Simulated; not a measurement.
Sg IV, configuration [Rn] 5f14 6d3.

Method: Dirac Kohn-Sham, LB94 model potential, spin-unpolarised, spherical densities, finite nucleus; open shells fill j = l - 1/2 first; Fermi nuclear charge, rms radius 5.97 fm (estimated from 0.836 A^(1/3) + 0.57 fm); computed with a radial shooting solver on a logarithmic mesh with Libxc functionals.

Energy parts (eV):
part                   energy
kinetic            1499725.08
electron-nucleus  -2992195.86
Hartree             400898.27
(The LB94 potential has no energy functional, so no total or exchange-correlation energy is given.)

Orbitals (lengths in bohr, moments of r in powers of bohr):
orbital,occ.,eigenvalue (eV),<1/r>
1s1/2,2,-165638.0,162.8
2s1/2,2,-32827.15,42.79
2p1/2,2,-31919.29,43.14
2p3/2,4,-23891.38,26.96
3s1/2,2,-8681.495,15.20
3p1/2,2,-8240.456,15.20
3p3/2,4,-6325.897,10.90
3d3/2,4,-5624.769,10.80
3d5/2,6,-5275.687,10.09
4s1/2,2,-2421.205,6.489
4p1/2,2,-2209.464,6.410
4p3/2,4,-1678.636,4.939
4d3/2,4,-1343.254,4.776
4d5/2,6,-1252.680,4.523
4f5/2,6,-811.9265,4.305
4f7/2,8,-785.8340,4.210
5s1/2,2,-612.1616,2.999
5p1/2,2,-520.7995,2.896
5p3/2,4,-374.1580,2.305
5d3/2,4,-240.1110,2.094
5d5/2,6,-219.0070,1.986
5f5/2,6,-66.7382,1.546
5f7/2,8,-62.9933,1.502
6s1/2,2,-125.9355,1.279
6p1/2,2,-95.9995,1.162
6p3/2,4,-69.8225,0.9141
6d3/2,3,-37.2675,0.6703
6d5/2,0,-35.2893,0.6330

The highest occupied level is 6d3/2 at -37.268 eV. The electron density at the nucleus is 2.057e+07 e/bohr^3.

Timing: the calculation behind this took 0.27 s (wall time) on one thread (processor not recorded).
